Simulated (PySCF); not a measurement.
# MP for M along the sixth-period p block

PBE with triple-zeta basis sets in PySCF, for the lowest determinant that a PBE0 search found; no spin–orbit coupling. De refers to high-spin ground-configuration atoms. A positive dipole means M(−)P(+).

| M | basis | state (unpaired electrons) | Re (Å) | ωe (cm⁻¹) | De (eV) | μ (D) |
| --- | --- | --- | --- | --- | --- | --- |
| Tl | x2c-TZVPPall | triplet (π ↑↑) | 2.724 | 227 | 2.05 | -2.65 |
| Pb | x2c-TZVPPall | doublet (π ↑) | 2.432 | 365 | 3.03 | -2.62 |
| Bi | def2-TZVPP | singlet (closed shell) | 2.294 | 458 | 3.60 | -2.07 |
| At | x2c-TZVPPall | triplet (π ↑↑) | 2.479 | 341 | 2.63 | -0.66 |

The shortest bond is that of BiP (2.294 Å), the longest that of TlP (2.724 Å). BiP is bound most strongly (3.60 eV) and TlP least (2.05 eV).

The rows differ in basis set, which adds steps of its own.

Relativity is treated differently too: Tl spin-free X2C; Pb spin-free X2C; Bi scalar-relativistic core potentials; At spin-free X2C.

The state changes along the series, so neighbouring rows are not always alike in their bonding.

These are scalar-relativistic numbers at best; spin–orbit coupling would shift them, the dissociation energy most. States were picked by a PBE0 search and need not be the measured ground states.
